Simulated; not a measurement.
Reaction (formal exchange of groups at the Al–Cl bond): `[CH3][GeH2][AlH][Cl]` + CH₄ → `[CH3][AlH][GeH2][CH3]` + HCl

Computed with an electronic-structure code on PBE0-D4/def2-TZVP structures; ΔE is electronic, products minus reactants. CBS: MP2 limit from def2 TZ/QZ plus the TZ coupled-cluster correction, frozen cores. This one scheme is used for every species. For Ge outer-core shells are correlated without core-valence functions, which leaves a few kJ/mol of doubt a bond. Scalar relativity is left out up to krypton. One conformer a species, not always the lowest.

`[CH3][GeH2][AlH][Cl]`:

```xyz
10

C    -1.202   -1.009   -0.470
Ge   -0.240    0.085    0.843
Al    1.723    1.231   -0.127
Cl    2.194    0.757   -2.127
H    -2.047   -1.509    0.005
H    -1.574   -0.382   -1.282
H    -0.536   -1.761   -0.892
H     0.213   -0.812    2.017
H    -1.210    1.121    1.456
H     2.677    2.279    0.577
```

CH₄:

Cartesian coordinates in Å:
```
C 0.000 0.000 0.000
H 0.994 0.047 -0.445
H -0.318 1.002 0.286
H 0.027 -0.638 0.883
H -0.703 -0.411 -0.724
```

`[CH3][AlH][GeH2][CH3]`:

Z-matrix (Å, degrees):
```
C
Al 1 1.955
H 1 1.092 2 113.3
H 1 1.096 2 110.6 3 121.5
H 1 1.096 2 110.5 3 -121.4
Ge 2 2.484 1 119.9 3 -179.2
H 2 1.593 1 120.7 3 0.8
C 6 1.969 2 114.3 1 -0.8
H 6 1.549 2 110.8 1 121.2
H 6 1.549 2 110.9 1 -122.8
H 8 1.091 6 110.3 2 -60.0
H 8 1.091 6 110.4 2 179.9
H 8 1.091 6 110.3 2 59.7
```

HCl:

Cartesian coordinates in Å:
```
Cl 0.635 0.063 -0.047
H -0.635 -0.063 0.047
```

```json
{"species": "`[CH3][GeH2][AlH][Cl]`", "CCSD/CBS(def2) energy (Eh)": "-2819.61159"}
{"species": "CH₄", "CCSD/CBS(def2) energy (Eh)": "-40.45584"}
{"species": "`[CH3][AlH][GeH2][CH3]`", "CCSD/CBS(def2) energy (Eh)": "-2399.62538"}
{"species": "HCl", "CCSD/CBS(def2) energy (Eh)": "-460.37334"}
```

Q: Work out ΔE.

A: ΔE = (-2399.62538) + (-460.37334) − (-2819.61159) − (-40.45584) = 0.06871 Eh = +180.4 kJ/mol. CCSD(T)/CBS gives +179.2 kJ/mol.

Largest T1 diagnostic among the species: 0.011.

From PBE to PBE0 (25 % exact exchange), in def2-TZVPP and without D4, ΔE moves by +3.7 kJ/mol. In def2-TZVPP, CCSD(T) changes the Hartree–Fock value by −18.0 kJ/mol (the triples alone add −1.2 kJ/mol) and MP2 changes it by −13.2 kJ/mol.

Wall-clock times of runs on species here (2 to 13 atoms): PBE0-D4/def2-TZVP vibrational analysis (2 runs), 1.5 to 1.7 s each on 2 threads; PBE0-D4/def2-TZVPP single point (4 runs), 0.2 to 4.2 s each on 2 to 4 threads; PBE0-D4/def2-TZVP relaxation (4 runs), 0.65 to 30 s each on 2 to 4 threads; CCSD(T)/def2-TZVPP single point (4 runs), 0.25 s to 4.2 min each on 2 to 4 threads. They ran on Arm Neoverse V1 or Intel Xeon Platinum 8259CL (where recorded). Some hosts were shared, and the program was a development build.
